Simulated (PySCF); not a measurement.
## Two-component Hartree-Fock for Ds(97+) (darmstadtium, charge +97)

Start: [Ne] 3s2 3p1; 3p1/2 filled at m_j = +1/2. Calculated with PySCF 2.14 in an uncontracted even-tempered set (17 s from 48 bohr⁻², ratio 2.4; 15 p from 63 bohr⁻², ratio 2.4; 4 d from 200 bohr⁻², ratio 2.6; 4 f from 300 bohr⁻², ratio 2.6): generalised Hartree-Fock with the X2C-1e Hamiltonian and a Gaussian nucleus; one run each with spin-orbit coupling (SO) switched off, then screened by Boettger's factors.

```
spinor shell  electrons  ε, spin-free (eV)  ε, screened SO (eV)  weight of nominal j (screened SO)  rms radius, screened SO (bohr)
       1s1/2          2          -194069.8            -193805.6                              1.000                          0.0112
       2s1/2          2           -47553.5             -47466.9                              1.000                          0.0454
       2p1/2          2           -38836.5             -46528.4                              1.000                          0.0371
       3s1/2          2           -18977.3             -18952.0                              1.000                           0.112
       3p1/2          1           -16556.1             -18660.9                              1.000                           0.104
```

Task: Where does 2p3/2 lie, and what is the 2p spin-orbit splitting (screened SO)?

Result: At -36553.3 eV, 9975.1 eV above 2p1/2.

```tsv
quantity	spin-free	screened SO
E (hartree)	-29880.82377	-30201.90427
M_J	1/2	1/2
⟨J²⟩	1.109	0.750
⟨L²⟩	2.000	2.176
⟨S²⟩	0.750	0.926
```

Each row is a mean over spinors that exchange with the open shell spreads, by up to 48.488 eV (2p1/2).

Breit and QED terms are absent; they matter most for the inner s and p1/2 levels.

Densities and radii are taken from the X2C orbitals without a picture-change correction, which distorts them close to the nucleus.

Without spin-orbit coupling the j labels of p, d and f shells carry no meaning; the spin-free column gives the mean over the occupied spinors of each nl shell, and its ⟨J²⟩ belongs to a mixture of degenerate components.

Of two timed runs behind this, the shorter took 4.2 s of wall time and the longer 10 s, on one thread of Arm Neoverse V2. The hosts were shared with other jobs. Work shared with other runs, such as the integrals, isn't counted.
